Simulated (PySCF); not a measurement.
# Nuclear repulsion and electron count by hand

System: F3Te, doublet, at a GFN2-xTB geometry (the spin is typed, not shown lowest) (all electrons, no relativity). Level: B97M-V/STO-3G (PySCF). Sums are taken with unrounded values, so a last digit can differ.

Coordinates (Å):

```
atom         x         y         z
----  --------  --------  --------
Te1   -0.02303  -0.20999   0.25385
F2    -1.85637  -0.22488  -0.59007
F3     0.03390   1.30408  -0.92930
F4     1.95554   0.13406   0.05270
```

Q: Work out the nuclear repulsion energy and the numbers of alpha and beta electrons.

A: In atomic units each pair adds Z_i Z_j / r_ij, with r in bohr (1 bohr = 0.529177 Å).
| pair | r (Å) | r (bohr) | Z_i Z_j | term (Eh) |
|---|---|---|---|---|
| Te1-F2 | 2.0183 | 3.8140 | 468 | 122.7045 |
| Te1-F3 | 1.9224 | 3.6327 | 468 | 128.8282 |
| Te1-F4 | 2.0183 | 3.8140 | 468 | 122.7045 |
| F2-F3 | 2.4548 | 4.6389 | 81 | 17.4612 |
| F2-F4 | 3.8823 | 7.3366 | 81 | 11.0406 |
| F3-F4 | 2.4548 | 4.6389 | 81 | 17.4611 |
The sum is 420.2001 Eh; PySCF gives 420.2001 Eh. The atomic numbers add up to 79, so at charge +0 there are 79 electrons; multiplicity 2 means 1 unpaired, so 40 alpha and 39 beta.
